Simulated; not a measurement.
All-electron atom: the francium ion Fr3+ in [Hg] 6p4 (the NIST ground configuration). Calculated with a radial shooting solver on a logarithmic mesh with Libxc functionals: Dirac Kohn-Sham, PW91, spin-unpolarised, spherical densities, finite nucleus; open shells fill j = l - 1/2 first; Fermi nuclear charge, rms radius 5.6951 fm.

Normalised radial functions P(r) = r R(r) (large component), r in bohr:

| r | 5p1/2 | 5d3/2 | 6p3/2 |
|---|---|---|---|
| 0.0005761 | 0.0105 | 0.0000 | 0.0003 |
| 0.0006761 | 0.0122 | 0.0000 | 0.0004 |
| 0.0007871 | 0.0141 | 0.0000 | 0.0006 |
| 0.0009236 | 0.0164 | 0.0000 | 0.0008 |
| 0.001075 | 0.0190 | 0.0001 | 0.0010 |
| 0.001262 | 0.0222 | 0.0001 | 0.0014 |
| 0.001481 | 0.0260 | 0.0001 | 0.0018 |
| 0.001724 | 0.0304 | 0.0002 | 0.0024 |
| 0.002023 | 0.0358 | 0.0002 | 0.0033 |
| 0.002374 | 0.0424 | 0.0003 | 0.0043 |
| 0.002764 | 0.0498 | 0.0005 | 0.0057 |
| 0.003243 | 0.0593 | 0.0007 | 0.0075 |
| 0.003776 | 0.0700 | 0.0009 | 0.0098 |
| 0.004431 | 0.0836 | 0.0014 | 0.0129 |
| 0.005199 | 0.0998 | 0.0020 | 0.0169 |
| 0.006053 | 0.1181 | 0.0029 | 0.0217 |
| 0.007103 | 0.1406 | 0.0042 | 0.0280 |
| 0.008336 | 0.1669 | 0.0062 | 0.0359 |
| 0.009704 | 0.1952 | 0.0089 | 0.0450 |
| 0.01139 | 0.2284 | 0.0130 | 0.0563 |
| 0.01326 | 0.2622 | 0.0185 | 0.0688 |
| 0.01556 | 0.2986 | 0.0268 | 0.0835 |
| 0.01826 | 0.3330 | 0.0386 | 0.0992 |
| 0.02125 | 0.3601 | 0.0540 | 0.1141 |
| 0.02494 | 0.3771 | 0.0759 | 0.1279 |
| 0.02904 | 0.3759 | 0.1035 | 0.1371 |
| 0.03407 | 0.3485 | 0.1407 | 0.1396 |
| 0.03999 | 0.2869 | 0.1869 | 0.1311 |
| 0.04655 | 0.1916 | 0.2384 | 0.1096 |
| 0.05463 | 0.0530 | 0.2977 | 0.0709 |
| 0.06411 | -0.1157 | 0.3562 | 0.0159 |
| 0.07463 | -0.2842 | 0.4018 | -0.0472 |
| 0.08758 | -0.4376 | 0.4256 | -0.1154 |
| 0.102 | -0.5217 | 0.4104 | -0.1682 |
| 0.1196 | -0.5044 | 0.3395 | -0.1936 |
| 0.1404 | -0.3528 | 0.2035 | -0.1720 |
| 0.1635 | -0.0917 | 0.0186 | -0.1020 |
| 0.1918 | 0.2538 | -0.2108 | 0.0145 |
| 0.2251 | 0.5750 | -0.4307 | 0.1456 |
| 0.2621 | 0.7506 | -0.5768 | 0.2434 |
| 0.3075 | 0.7089 | -0.6094 | 0.2746 |
| 0.358 | 0.4295 | -0.4939 | 0.2117 |
| 0.4201 | -0.0588 | -0.2221 | 0.0548 |
| 0.493 | -0.6135 | 0.1566 | -0.1508 |
| 0.574 | -1.0567 | 0.5418 | -0.3261 |
| 0.6735 | -1.3164 | 0.8872 | -0.4195 |
| 0.7841 | -1.3269 | 1.0919 | -0.3789 |
| 0.9202 | -1.1307 | 1.1444 | -0.1971 |
| 1.08 | -0.8236 | 1.0437 | 0.0835 |
| 1.257 | -0.5286 | 0.8534 | 0.3741 |
| 1.475 | -0.2842 | 0.6159 | 0.6314 |
| 1.731 | -0.1292 | 0.3948 | 0.7830 |
| 2.015 | -0.0514 | 0.2301 | 0.8073 |
| 2.365 | -0.0159 | 0.1136 | 0.7187 |
| 2.753 | -0.0042 | 0.0500 | 0.5635 |
| 3.231 | -0.0008 | 0.0176 | 0.3795 |
| 3.792 | -0.0001 | 0.0051 | 0.2217 |
| 4.414 | 0.0000 | 0.0012 | 0.1146 |
| 5.18 | 0.0000 | 0.0002 | 0.0460 |
| 6.079 | 0.0000 | 0.0000 | 0.0146 |
| 7.077 | 0.0000 | 0.0000 | 0.0039 |
| 8.304 | 0.0000 | 0.0000 | 0.0007 |
| 9.668 | 0.0000 | 0.0000 | 0.0001 |
| 11.35 | 0.0000 | 0.0000 | 0.0000 |

5p1/2: eigenvalue -197.10 eV, 3 radial nodes at r = 0.0576, 0.171, 0.413 bohr, <r> = 0.789 bohr, 90 % of the charge inside 1.13 bohr. 5d3/2: eigenvalue -87.515 eV, 2 radial nodes at r = 0.166, 0.463 bohr, <r> = 1.01 bohr, 90 % of the charge inside 1.49 bohr. 6p3/2: eigenvalue -35.107 eV, 4 radial nodes at r = 0.0667, 0.188, 0.439, 1.03 bohr, <r> = 2.14 bohr, 90 % of the charge inside 3.07 bohr.

The run behind this took 0.3 s of wall time on one thread of Intel Xeon Platinum 8259CL. The host was shared, so the time is rough.
